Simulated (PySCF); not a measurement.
Input for PySCF:
```python
from pyscf import gto, scf, dft

mol = gto.Mole()
mol.atom = '''
    Si   -0.50039917    0.12131381    0.53372413
    Cl   -1.02231126    1.91591427   -0.19951811
    Cl   -1.73889217   -1.30872181   -0.13840714
    Br    1.55380647   -0.34729476   -0.10589198
    H    -0.43717961    0.13465135    1.97881073
'''
mol.basis = 'aug-cc-pvdz'
mol.verbose = 4
mol.max_memory = 1800
mol.build()

mf = dft.RKS(mol)
mf.xc = 'camb3lyp'
mf = mf.density_fit(auxbasis='def2-universal-jkfit')
mf.kernel()
```

Question: What does this run give for the dipole moment, Mulliken (on the basis functions themselves) charges in atom order, number of basis functions, total energy, HOMO-LUMO gap?

Answer: 
- dipole moment: 0.94 D
- Mulliken (on the basis functions themselves) charges in atom order: Si1 0.32, Cl2 -0.23, Cl3 -0.23, Br4 -0.21, H5 0.36
- number of basis functions: 126
- total energy: -3784.929664 Ha
- HOMO-LUMO gap: 10.45 eV

Question: Roughly what does it cost on one core?

Answer: around 12 core-seconds (rough).
